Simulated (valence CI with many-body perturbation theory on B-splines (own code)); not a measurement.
# Forbidden lines of No69+

Calculated by valence CI with perturbative core correlation (CI+MBPT): five valence electrons over a frozen Dirac-Fock core [Ar] 3d10, a basis of 11 s, 11 p, 10 d, 8 f, 5 g, 2 h functions for each j, with the one-electron correlation potential Σ1 (screened to all orders), the two-electron term Σ2, the three-electron term Σ3, Breit, model QED; selected single and double excitations, second order for the rest, scaled by the run's own slope (own B-spline code, finite nucleus).

The last digits are not significant, and no measured levels were compared; by estimate large intervals hold to a few tenths of a per cent, small ones and those within an open d or f shell to about a per cent. Among the levels kept, up to 2200 cm⁻¹ of a level comes from second order outside the variational space, and about a tenth of that is noise between levels of different J, which matters for small intervals.

Lines 1 to 24 of 24 in falling wavelength, among levels below 13042 × 10³ cm⁻¹, chosen from the decays that carry over 1 % of a level's rate. Wavelengths and rates use the calculated energies. Electric multipoles are in the length gauge, E1 and E2 with the static RPA response of the core. S is in atomic units (e²a₀⁴ for E2 and M2, e²a₀⁶ for E3), for M1 in squared Bohr magnetons. Weak lines are less certain than strong ones. Lines between different terms over intervals too small for the method are left out, as are lines whose strength nearly cancels.

Levels are named by their leading jj configuration (3d3/2^4 stands for four electrons in 3d with j = 3/2), which in mixed levels can hold well under half, so a name can repeat and another be missing. Letters in brackets count levels of one name in rising energy.

| λ vac (Å) | Upper | Lower | Type | A (s⁻¹) | S (a.u.) |
| --- | --- | --- | --- | --- | --- |
| 115.6 | (4s^2 4p1/2 4p3/2 4d5/2) J=9/2 | (4s^2 4p1/2 4p3/2 4d3/2) J=7/2 | M1 | 7.09e+06 | 4.06e+00 |
| 23.76 | (4s^2 4p3/2^2 4d5/2) J=9/2 | (4s^2 4p1/2 4p3/2 4d5/2) J=7/2 [b] | M1 | 3.95e+08 | 1.96e+00 |
| 23.59 | (4s^2 4p1/2 4p3/2 4d5/2) J=7/2 [a] | (4s^2 4p1/2^2 4d5/2) J=5/2 | M1 | 7.91e+08 | 3.08e+00 |
| 23.18 | (4s^2 4p1/2 4p3/2 4d5/2) J=9/2 | (4s^2 4p1/2^2 4d5/2) J=5/2 | E2 | 1.25e+08 | 7.44e-03 |
| 23.06 | (4s^2 4p3/2^2 4d5/2) J=7/2 | (4s^2 4p1/2 4p3/2 4d5/2) J=5/2 [a] | M1 | 6.56e+08 | 2.39e+00 |
| 23.02 | (4s^2 4p3/2^2 4d5/2) J=5/2 [a] | (4s^2 4p1/2 4p3/2 4d5/2) J=3/2 [b] | M1 | 4.97e+08 | 1.35e+00 |
| 22.98 | (4s^2 4p1/2 4p3/2 4d3/2) J=1/2 [a] | (4s^2 4p1/2^2 4d3/2) J=3/2 | M1 | 8.65e+08 | 7.79e-01 |
| 22.97 | (4s^2 4p1/2 4p3/2^2) J=3/2 | (4s^2 4p1/2^2 4p3/2) J=3/2 | M1 | 1.36e+09 | 2.45e+00 |
| 22.97 | (4s^2 4p1/2 4p3/2^2) J=3/2 | (4s^2 4p1/2^2 4p3/2) J=3/2 | E2 | 6.87e+07 | 1.57e-03 |
| 22.79 | (4s^2 4p3/2^2 4d5/2) J=9/2 | (4s^2 4p1/2 4p3/2 4d5/2) J=9/2 | M1 | 5.68e+08 | 2.49e+00 |
| 22.79 | (4s^2 4p3/2^2 4d5/2) J=9/2 | (4s^2 4p1/2 4p3/2 4d5/2) J=9/2 | E2 | 1.31e+08 | 7.19e-03 |
| 22.68 | (4s^2 4p1/2 4p3/2 4d3/2) J=7/2 | (4s^2 4p1/2^2 4d3/2) J=3/2 | E2 | 1.45e+08 | 6.22e-03 |
| 22.63 | (4s^2 4p1/2 4p3/2^2) J=5/2 | (4s^2 4p1/2^2 4p3/2) J=3/2 | E2 | 2.43e+08 | 7.74e-03 |
| 22.63 | (4s^2 4p1/2 4p3/2^2) J=5/2 | (4s^2 4p1/2^2 4p3/2) J=3/2 | M1 | 2.29e+08 | 5.91e-01 |
| 22.46 | (4s^2 4p3/2^2 4d5/2) J=7/2 | (4s^2 4p1/2 4p3/2 4d5/2) J=7/2 [a] | M1 | 4.45e+08 | 1.49e+00 |
| 22.41 | (4s^2 4p3/2^2 4d5/2) J=9/2 | (4s^2 4p1/2 4p3/2 4d5/2) J=7/2 [a] | M1 | 4.34e+08 | 1.81e+00 |
| 22.41 | (4s^2 4p3/2^2 4d5/2) J=9/2 | (4s^2 4p1/2 4p3/2 4d5/2) J=7/2 [a] | E2 | 1.11e+08 | 5.61e-03 |
| 22.18 | (4s^2 4p1/2 4p3/2^2) J=1/2 | (4s^2 4p1/2^2 4p3/2) J=3/2 | M1 | 7.29e+08 | 5.90e-01 |
| 22.18 | (4s^2 4p1/2 4p3/2^2) J=1/2 | (4s^2 4p1/2^2 4p3/2) J=3/2 | E2 | 1.94e+08 | 1.86e-03 |
| 21.95 | (4s^2 4p3/2^2 4d5/2) J=5/2 [a] | (4s^2 4p1/2 4p3/2 4d5/2) J=9/2 | E2 | 1.89e+08 | 5.15e-03 |
| 21.59 | (4s^2 4p3/2^2 4d5/2) J=5/2 [a] | (4s^2 4p1/2 4p3/2 4d5/2) J=7/2 [a] | M1 | 7.71e+08 | 1.73e+00 |
| 12.58 | (4s 4p1/2^2 4p3/2 4d3/2) J=7/2 | (4s^2 4p1/2^2 4p3/2) J=3/2 | E2 | 2.45e+09 | 5.50e-03 |
| 12.55 | (4s 4p1/2^2 4d3/2^2) J=5/2 | (4s^2 4p1/2^2 4d3/2) J=3/2 | E2 | 4.67e+09 | 7.77e-03 |
| 12.40 | (4s 4p1/2^2 4d3/2^2) J=1/2 | (4s^2 4p1/2^2 4d3/2) J=3/2 | E2 | 3.41e+09 | 1.79e-03 |

The calculation behind this took 5.2 min of wall time on one thread of Arm Neoverse V1. The host was shared with other jobs, which can slow a run.
